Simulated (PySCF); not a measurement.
CH₄Be, singlet, at a GFN2-xTB geometry (such geometries of metal compounds can be far from the true shape).

The PySCF input:
```python
from pyscf import gto, scf, dft

mol = gto.M(
    atom='''
Be   -0.979686   -0.515646   -0.124762
H    -2.104771   -1.107820   -0.268040
C     0.537489    0.282901    0.068449
H     1.065746    0.027850    0.989528
H     0.472490    1.372776    0.089402
H     1.260342    0.072371   -0.722534
''',
    basis='pcseg-0',
    charge=0,
    spin=0,
    verbose=4,
    max_memory=1800,
)

mf = dft.RKS(mol)
mf.xc = 'pbe'
mf = mf.density_fit(auxbasis='def2-universal-jkfit')
mf.kernel()
```

Q: Give the Mulliken (on the basis functions themselves) charges in atom order at the level DF-PBE/pcseg-0 (PySCF).

A: Be1 0.21, H2 0.06, C3 -0.95, H4 0.23, H5 0.23, H6 0.23

Q: Predict the HOMO-LUMO gap from DF-PBE/pcseg-0.

A: 6.55 eV
